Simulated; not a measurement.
Two isomers of C3H8Ge: A = `C[CH]1[CH2][GeH2]1`, B = `C/C=[CH]/[GeH3]`.

Calculated with an electronic-structure code (gas phase, PBE0-D4/def2-TZVP geometries, no zero-point term in ΔE). CCSD(T)/CBS is the MP2 limit (def2-TZVPP, def2-QZVPP) plus CCSD(T) − MP2 in def2-TZVPP, frozen cores. Functionals use def2-TZVPP. B3LYP here is the variant with VWN-RPA as its local correlation; programs differ in this. For Ge outer-core shells are correlated without core-valence functions, which leaves a few kJ/mol of doubt a bond. Scalar relativity is left out up to krypton.

(1) Which isomer does CCSD(T)/CBS put lower? Give the gap. (Estimate.)

(2) Give E(B) − E(A) in kcal/mol with ωB97M-V, PBE0-D4, r2SCAN-D4, CCSD(T)/def2-TZVPP, HF/def2-TZVPP, MP2/def2-TZVPP, B3LYP. (Estimate.)

Largest T1 diagnostic: 0.011.

Answers

(1) The calculation gave: B, by 10.6 kcal/mol.

(2) The program gave: ωB97M-V -11.9, PBE0-D4 -9.6, r2SCAN-D4 -10.6, CCSD(T)/def2-TZVPP -12.2, HF/def2-TZVPP -21.7, MP2/def2-TZVPP -9.1, B3LYP -15.1. None reverses the order clearly.

In def2-TZVPP, CCSD(T) changes the Hartree–Fock value by +9.4 kcal/mol (the triples alone add +0.8 kcal/mol) and MP2 changes it by +12.5 kcal/mol.

Wall times of runs on species here (12 atoms): PBE0-D4/def2-TZVPP single point (2 runs), 3.5 to 4.1 s each; B97M-V/def2-TZVPP single point, 11 s; MP2/def2-QZVPP single point (2 runs), 28 to 32 s each; CCSD(T)/def2-TZVPP single point (2 runs), 3.6 to 3.8 min each. They ran on 4 threads of Arm Neoverse V1. The hosts were shared, and the program was a development build.
